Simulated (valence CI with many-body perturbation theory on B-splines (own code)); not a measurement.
## Mt⁹⁵⁺: magnetic and hyperfine properties of the levels

Computed by relativistic CI+MBPT: four valence electrons over a frozen Dirac-Fock core [Ne], a basis of 11 s, 11 p, 10 d, 8 f, 5 g, 2 h functions for each j, with the one-electron correlation potential Σ1 (screened to all orders), the two-electron term Σ2, the three-electron term Σ3, Breit, model QED; selected single and double excitations, second order for the rest, scaled by the run's own slope (own B-spline code, finite nucleus).

The last digits are not significant, and no measured levels were compared; by estimate large intervals hold to a few tenths of a per cent, small ones and those within an open d or f shell to about a per cent. Among the levels kept, up to 700 cm⁻¹ of a level comes from second order outside the variational space, and about a tenth of that is noise between levels of different J, which matters for small intervals.

A/g_I is the dipole constant over the nuclear g factor μ/I (μ in nuclear magnetons, uniformly magnetised nucleus), B/Q the quadrupole constant per barn. Both hold the static response of the core; the bare values leave it out. Large factors of s and p1/2 electrons are usually good to 5 to 10 %; those of open d and f shells near neutrality can be off by tens of per cent, and small factors of p3/2, d and f electrons come from cancelling terms and can be off by a factor of two or in sign, in half-filled shells by more. B is blank for J = 1/2, where it vanishes, and for nearly pure S terms. Energies count from the lowest level. Levels with J = 0 are left out.

Levels are named by their leading jj configuration (3d3/2^4 stands for four electrons in 3d with j = 3/2), which in mixed levels can hold well under half, so a name can repeat and another be missing. Letters in brackets count levels of one name in rising energy.

```tsv
Level	E (eV)	g	A/g_I (MHz)	A/g_I bare	B/Q (MHz/b)	B/Q bare
(3s^2 3p1/2 3p3/2) J=1	2552.9	1.473	-4700000	-4630000	985000	976000
(3s^2 3p1/2 3p3/2) J=2	2565.6	1.132	6410000	6320000	1920000	1900000
(3s 3p1/2^2 3p3/2) J=2	2875.5	1.451	1.41e+07	1.38e+07	1880000	1860000
(3s 3p1/2^2 3p3/2) J=1	2909.0	1.022	-1.03e+07	-1.01e+07	789000	783000
(3s^2 3p1/2 3d3/2) J=2	2913.2	0.751	6370000	6300000	445000	451000
(3s^2 3p1/2 3d3/2) J=1	3004.9	0.910	-7550000	-7410000	447000	447000
(3s 3p1/2^2 3d3/2) J=1	3244.8	0.460	-1.31e+07	-1.29e+07	182000	185000
(3s 3p1/2^2 3d3/2) J=2	3258.2	1.075	1.40e+07	1.38e+07	360000	367000
(3s^2 3p1/2 3d5/2) J=2	3428.6	1.263	-3560000	-3500000	284000	285000
(3s^2 3p1/2 3d5/2) J=3	3433.4	1.079	3990000	3940000	322000	323000
(3s 3p1/2^2 3d5/2) J=3	3752.5	1.307	9300000	9150000	314000	315000
(3s 3p1/2^2 3d5/2) J=2	3778.0	1.030	-8940000	-8770000	257000	258000
(3s^2 3p3/2^2) J=2	5135.4	1.299	878000	869000	50300	49800
(3s 3p1/2 3p3/2^2) J=2 [a]	5407.8	1.489	6960000	6850000	132000	131000
(3s 3p1/2 3p3/2^2) J=3	5440.7	1.286	1.30e+07	1.27e+07	103000	103000
(3s 3p1/2 3p3/2^2) J=2 [b]	5471.1	1.105	2500000	2470000	-6510	-6100
(3s 3p1/2 3p3/2^2) J=1 [a]	5477.2	1.213	6220000	6130000	-1200000	-1190000
(3s 3p1/2 3p3/2^2) J=1 [b]	5504.4	1.299	1.36e+07	1.34e+07	1160000	1150000
(3s^2 3p3/2 3d3/2) J=3	5532.0	1.050	1260000	1250000	2230000	2220000
(3s^2 3p3/2 3d3/2) J=1	5554.3	1.127	1500000	1490000	-1040000	-1030000
(3s^2 3p3/2 3d3/2) J=2	5557.5	1.035	-709000	-678000	-84200	-83400
(3s 3p1/2 3p3/2 3d3/2) J=2 [a]	5750.9	1.063	2700000	2670000	-125000	-124000
(3s 3p1/2 3p3/2 3d3/2) J=1 [a]	5761.8	1.068	4210000	4160000	-888000	-883000
(3s 3p1/2 3p3/2 3d3/2) J=3 [a]	5771.3	1.088	8110000	7990000	870000	866000
(3s 3p1/2 3p3/2 3d3/2) J=4	5800.1	1.107	1.02e+07	1.01e+07	2200000	2190000
(3s 3p1/2 3p3/2 3d3/2) J=2 [b]	5804.2	1.250	7870000	7750000	-104000	-106000
(3s 3p1/2 3p3/2 3d3/2) J=2 [c]	5819.7	0.897	7140000	7040000	-685000	-677000
(3s 3p1/2 3p3/2 3d3/2) J=3 [b]	5837.9	1.061	5700000	5620000	1350000	1350000
(3s 3p1/2 3p3/2 3d3/2) J=1 [b]	5847.5	1.144	2.01e+07	1.98e+07	576000	574000
(3s 3p1/2 3p3/2 3d3/2) J=3 [c]	5850.2	1.076	4110000	4060000	1870000	1860000
(3s 3p1/2 3p3/2 3d3/2) J=1 [c]	5852.4	1.211	2.01e+07	1.98e+07	512000	509000
(3s 3p1/2 3p3/2 3d3/2) J=2 [d]	5862.0	1.208	1300000	1290000	1140000	1120000
(3s 3p1/2 3p3/2 3d3/2) J=2 [e]	5894.5	0.984	-944000	-909000	109000	112000
(3s 3p1/2 3p3/2 3d3/2) J=1 [d]	5903.1	0.995	-3500000	-3430000	-752000	-748000
```

Cost: the calculation behind this took 3.5 min on one thread of Arm Neoverse N1. The host was shared with other jobs.
